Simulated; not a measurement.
Minus the highest occupied eigenvalue as an estimate of the ionisation energy, Hf40+ to Hf59+. The LB94 potential has the -1/r tail that LDA and GGA lack but no energy functional. Calculated with a radial shooting solver on a logarithmic mesh with Libxc functionals: Dirac Kohn-Sham, LB94 model potential, spin-unpolarised, spherical densities, finite nucleus; open shells fill j = l - 1/2 first; Fermi nuclear charge, rms radius 5.347 fm.

| species | configuration | HOMO | -e(HOMO) (eV) | <r> (bohr) | IE, NIST (eV) | kind |
|---|---|---|---|---|---|---|
| Hf40+ | [Ar] 3d10 4s2 4p2 | 4p1/2 | 1975.0 | 0.408 | 1963 | theory |
| Hf41+ | [Ar] 3d10 4s2 4p1 | 4p1/2 | 2032.9 | 0.405 | 2022 | theory |
| Hf42+ | [Ar] 3d10 4s2 | 4s1/2 | 2181.2 | 0.407 | 2159 | theory |
| Hf43+ | [Ar] 3d10 4s1 | 4s1/2 | 2240.1 | 0.404 | 2219 | semi-emp. |
| Hf44+ | [Ar] 3d10 | 3d5/2 | 3721.9 | 0.185 | 3741 | theory |
| Hf45+ | [Ar] 3d9 | 3d5/2 | 3845.5 | 0.183 | 3858 | theory |
| Hf46+ | [Ar] 3d8 | 3d5/2 | 3970.6 | 0.182 | 3984 | theory |
| Hf47+ | [Ar] 3d7 | 3d5/2 | 4097.2 | 0.180 | 4118 | theory |
| Hf48+ | [Ar] 3d6 | 3d5/2 | 4225.3 | 0.179 | 4246 | theory |
| Hf49+ | [Ar] 3d5 | 3d5/2 | 4354.8 | 0.177 | 4372 | theory |
| Hf50+ | [Ar] 3d4 | 3d3/2 | 4553.5 | 0.172 | 4573 | theory |
| Hf51+ | [Ar] 3d3 | 3d3/2 | 4688.6 | 0.171 | 4703 | theory |
| Hf52+ | [Ar] 3d2 | 3d3/2 | 4825.2 | 0.169 | 4846 | theory |
| Hf53+ | [Ar] 3d1 | 3d3/2 | 4963.2 | 0.168 | 4980 | theory |
| Hf54+ | [Ar] | 3p3/2 | 5346.9 | 0.195 | 5350 | theory |
| Hf55+ | [Ne] 3s2 3p5 | 3p3/2 | 5467.9 | 0.194 | 5468 | theory |
| Hf56+ | [Ne] 3s2 3p4 | 3p3/2 | 5589.8 | 0.192 | 5595 | theory |
| Hf57+ | [Ne] 3s2 3p3 | 3p3/2 | 5712.5 | 0.191 | 5713 | theory |
| Hf58+ | [Ne] 3s2 3p2 | 3p1/2 | 6162.7 | 0.179 | 6149 | theory |
| Hf59+ | [Ne] 3s2 3p1 | 3p1/2 | 6294.4 | 0.178 | 6284 | theory |

Reference values: NIST Atomic Spectra Database (exp. = measured, semi-emp. = semi-empirical, theory = theoretical value adopted there). Spin polarisation and multiplet splitting are left out.

Beside tabulated values, note that spin-unpolarised runs miss the spin-polarisation part of the exchange energy of open shells.

Run times: 20 timed runs behind this took 0.04 to 0.06 s of wall time each (median 0.05 s), on one thread (processor not recorded).
